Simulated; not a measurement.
## Which isomer of CH3F2Si− gives these data?

These gas-phase data were calculated for one isomer of CH3F2Si− at PBE0-D3(BJ)/def2-SVPD (harmonic, unscaled wavenumbers; equilibrium rotational constants with average atomic masses):

```
rotational constants            : 7.506, 5.574, 3.657 GHz
all wavenumbers above 1500 cm⁻¹ : 3219, 3128, 2175
```

Candidates:

(1) `C[Si-](F)F`, a singlet
(2) `[CH2-][SiH](F)F`, a singlet

**Question.** Which structure fits?

**Answer.** Candidate (2). The band at 2175 cm⁻¹ lies where the Si–H stretch is expected; (1) has no mode between 2000 and 2380 cm⁻¹.

The same quantities for all candidates:

```tsv
	rotational constants (GHz)	wavenumbers above 1500 cm⁻¹	E above the lowest, PBE0-D3(BJ)/def2-SVPD (kcal/mol)
(1)	6.155, 6.044, 3.847	3102, 3102, 2997	0.0
(2)	7.506, 5.574, 3.657	3219, 3128, 2175	10.9
```

Each candidate is one conformer. Programs: an electronic-structure code.

Cost: 4 timed runs behind this (inputs of 7 atoms) took 7.5 to 44 s of wall time each, on 2 threads of Intel Xeon Platinum 8488C (Sapphire Rapids). The hosts were shared with other jobs. The program was a development build.
